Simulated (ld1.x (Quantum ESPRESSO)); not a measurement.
# Pseudopotential generation for Np (Z = 93): PAW, PBE, scalar-relativistic.

neptunium (Np), PAW, made with ld1.x (Quantum ESPRESSO) 7.5 (PBE, scalar-relativistic). Core [Xe] 4f14 5d10, reference 5f4 6s2 6p6 6d1 7s2 7p0. Waves: 6s (bound): rcut 2.15, rcutus 2.45 bohr; 7s (bound): rcut 2.15, rcutus 2.45 bohr; 6p (bound): rcut 2.30, rcutus 2.55 bohr; 7p (bound, empty): rcut 2.30, rcutus 2.55 bohr; 6d (bound): rcut 2.70, rcutus 3.25 bohr; 6d channel at 3.6 Ry: rcut 2.70, rcutus 3.25 bohr; 5f (bound): rcut 1.15, rcutus 1.50 bohr; 5f channel at 2.15 Ry: rcut 1.15, rcutus 1.50 bohr. Local part: all-electron potential smoothed inside 1.95 bohr (lloc = -1). Core correction: Bessel-smoothed model core inside 1.25 bohr. Augmentation charge: PSQ, inside the norm-conserving radii.

**Question.** Does this generation succeed?

**Answer.** No. ld1.x (Quantum ESPRESSO) 7.5 stopped with "new_paw_hamiltonian: negative rho": the spherical valence density built from the smooth waves and the augmentation charge turned negative at some radius.

Run time: the calculation behind this lasted 0.23 s of wall time on one thread (processor not recorded).
